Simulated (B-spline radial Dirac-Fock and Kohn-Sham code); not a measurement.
**Binding energies of Lr⁶¹⁺**

System: Lr⁶¹⁺ in the configuration 1s2 2s2 2p6 3s2 3p6 3d10 4s2 4p6 4d6; nuclear rms radius 5.9465 fm (A = 266).

Method: Dirac-Fock energy differences between relaxed states, corrected for Breit and QED terms. Computed with a radial B-spline solver. The model has no electron correlation. Energies are counted from the vacuum level.

All terms are in eV, carry their sign (relaxation lowers the binding energy) and add up to the binding energy; ⟨r⟩ is the mean radius of the orbital in the initial state.

```
subshell  −ε (Koopmans)  relaxation    Gaunt  retardation      QED  binding energy  ⟨r⟩ (bohr)
      1s       157704.3      -77.86  -799.91        78.50  -385.88        156519.2       0.011
      2s        33840.3      -32.03  -106.46         8.94   -69.15         33641.6       0.047
   2p1/2        32865.0      -38.57  -174.85        14.72    -9.91         32656.4       0.037
   2p3/2        26023.6      -30.16  -103.93        26.20    -9.99         25905.7       0.049
      3s        11424.5       -8.94   -24.19         2.25   -16.48         11377.1       0.122
   3p1/2        10984.7      -10.27   -38.04         2.64    -2.91         10936.1       0.114
   3p3/2         9307.9       -7.70   -22.62         5.88    -2.98          9280.4       0.134
   3d3/2         8647.5      -10.29   -16.90         1.65     0.95          8623.0       0.115
   3d5/2         8333.5       -9.31   -12.28         1.82     0.22          8313.9       0.120
      4s         5249.8       -1.49    -8.04         0.88    -5.34          5235.8       0.249
   4p1/2         5041.4       -1.69   -12.18         0.95    -0.91          5027.6       0.244
   4p3/2         4488.8       -1.25    -7.25         2.06    -1.00          4481.4       0.273
      4d         4127.8       -1.37    -4.37         0.74     0.13          4122.9       0.268
```

For the deepest level, K (1s), the Breit terms make up -0.461 % of the binding energy, QED -0.247 % and orbital relaxation -0.050 %.

Spin-orbit splittings: 2p 6750.7 eV, 3p 1655.7 eV, 3d 309.0 eV, 4p 546.2 eV.

Going to the tabulated ground configuration of the next ion removes an electron from N4,5 (4d), computed at 4122.9 eV. NIST lists 4082 ± 12 eV as the ionisation energy of this species (theoretical), -40.94 eV from the computed value. Where a p, d or f shell is open in either ion the computed value averages over both j values and all terms, while the table refers to the lowest levels; that difference holds spin-orbit splitting (largest in heavy or highly charged ions), term energies where several electrons share open shells, and correlation, and it can reach 10 % or more.
